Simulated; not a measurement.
Results of a calculation; reference values are marked as such.
Task: The mean radii <r> (bohr) of the occupied orbitals of an atom or ion are listed with their occupations. Level of theory: scalar-relativistic Kohn-Sham, LDA (Slater exchange, VWN5 correlation), spin-polarised, spherical densities, finite nucleus; Fermi nuclear charge, rms radius of each element as measured or else 0.836 A^(1/3) + 0.57 fm (a radial shooting solver on a logarithmic mesh with Libxc functionals).

orbital  occ.      <r>
1s up       1  0.01221
1s down     1  0.01221
2s up       1  0.05116
2s down     1  0.05116
2p up       3  0.04871
2p down     3  0.04871
3s up       1   0.1312
3s down     1   0.1311
3p up       3   0.1365
3p down     3   0.1364
3d up       5   0.1242
3d down     5   0.1242
4s up       1   0.2651
4s down     1   0.2651
4p up       3   0.2813
4p down     3   0.2814
4d up       5   0.2800
4d down     1   0.2802

Name the element and its charge. Open shells, if any, are filled with parallel spins first.

Result: Z = 99, einsteinium, charge +57: Es57+ in [Kr] 4d6. The 1s radius gives Z: for a bare nucleus <r> = (2 gamma + 1)/(2Z) with gamma = sqrt(1 - (Z/c)^2), 0.01203 bohr for Z = 99, and screening makes it slightly larger (0.01221 here). The occupations add up to 42, and the charge is Z minus that.

Time and hardware: the calculation behind this took 0.2 s on one thread (processor not recorded).
